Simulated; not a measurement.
Values are calculated unless marked as measured or tabulated.
Species: Ra. Configuration: [Rn] 7s2.

Level of theory: non-relativistic Kohn-Sham, PBE, spin-polarised, spherical densities, point nucleus; relativity is left out, which matters for an element this heavy (a radial shooting solver on a logarithmic mesh with Libxc functionals).

Energy parts (hartree):
part                       energy
total                 -23098.1747
kinetic                23093.2699
electron-nucleus      -54832.0217
Hartree                 9045.7997
exchange-correlation    -405.2226

Orbitals (lengths in bohr, moments of r in powers of bohr; r(max) is where P^2 peaks; r(90%) holds 90 % of the orbital's charge):
orbital,occ.,eigenvalue (hartree),r(max),<r^2>,r(90%),<1/r>
1s,2,-3364.845,0.01141,0.0003947,0.0305,87.44
2s,2,-577.3808,0.06183,0.006084,0.110,20.69
2p,6,-557.6378,0.04788,0.004473,0.0980,20.73
3s,2,-142.6948,0.1676,0.03695,0.262,8.109
3p,6,-133.1437,0.1572,0.03379,0.254,8.070
3d,10,-115.3079,0.1228,0.02570,0.229,8.016
4s,2,-34.57530,0.3681,0.1693,0.553,3.632
4p,6,-30.25061,0.3653,0.1710,0.560,3.553
4d,10,-22.21654,0.3539,0.1724,0.572,3.393
4f,14,-11.17106,0.3044,0.1701,0.592,3.131
5s,2,-7.14730,0.7725,0.7517,1.16,1.640
5p,6,-5.55139,0.8013,0.8343,1.23,1.546
5d,10,-2.81920,0.8782,1.102,1.44,1.332
6s,2,-1.04662,1.708,3.946,2.68,0.6822
6p,6,-0.63176,1.896,5.171,3.10,0.5948
7s,2,-0.10996,4.588,30.67,7.57,0.2359

The highest occupied level is 7s at -2.992 eV. The density falls to 0.001 e/bohr^3 at r = 5.72 bohr.

The calculation behind this needed 0.45 s of wall time on one thread (processor not recorded).
